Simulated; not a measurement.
Results of a calculation; reference values are marked as such.
Minus the highest occupied eigenvalue as an estimate of the ionisation energy, Hg60+ to Hg79+. The LB94 potential has the -1/r tail that LDA and GGA lack but no energy functional. Level of theory: scalar-relativistic Kohn-Sham, LB94 model potential, spin-polarised, spherical densities, finite nucleus; open shells are filled with parallel spins first (spin-orbit coupling, left out, can overturn this in heavy ions); Fermi nuclear charge, rms radius 5.4648 fm (a radial shooting solver on a logarithmic mesh with Libxc functionals).

species  configuration     HOMO  -e(HOMO) (eV)  <r> (bohr)  IE, NIST (eV)    kind
Hg60+         [Ar] 3d2    3d up         6276.9       0.151           6356  theory
Hg61+         [Ar] 3d1    3d up         6429.5       0.150           6508  theory
Hg62+             [Ar]       3p         7075.4       0.168           6933  theory
Hg63+     [Ne] 3s2 3p5  3p down         7212.4       0.167           7066  theory
Hg64+     [Ne] 3s2 3p4  3p down         7349.8       0.167           7211  theory
Hg65+     [Ne] 3s2 3p3    3p up         7508.9       0.166           7350  theory
Hg66+     [Ne] 3s2 3p2    3p up         7648.7       0.165           8010  theory
Hg67+     [Ne] 3s2 3p1    3p up         7788.9       0.164           8160  theory
Hg68+         [Ne] 3s2       3s         8508.0       0.166           8470  theory
Hg69+         [Ne] 3s1    3s up         8654.7       0.165           8620  theory
Hg70+             [Ne]       2p        19077.1      0.0621          18550  theory
Hg71+     [He] 2s2 2p5  2p down        19445.6      0.0617          18910  theory
Hg72+     [He] 2s2 2p4  2p down        19811.8      0.0614          19310  theory
Hg73+     [He] 2s2 2p3    2p up          20268      0.0610          19680  theory
Hg74+     [He] 2s2 2p2    2p up          20647      0.0606          22120  theory
Hg75+     [He] 2s2 2p1    2p up          21023      0.0603          22580  theory
Hg76+         [He] 2s2       2s          23220      0.0672          23170  theory
Hg77+         [He] 2s1    2s up          23588      0.0669        23544.1  theory
Hg78+             [He]       1s          94309      0.0165        94124.7  theory
Hg79+              1s1    1s up          95878      0.0164        95898.2  theory

Reference values: NIST Atomic Spectra Database (exp. = measured, semi-emp. = semi-empirical, theory = theoretical value adopted there). Open shells are spherical and high-spin; term and fine-structure splittings are not resolved. Spin-orbit splitting is averaged out at the scalar-relativistic level.

Cost: 20 timed runs behind this took 0.04 to 0.18 s of wall time each (median 0.11 s), on one thread (processor not recorded).
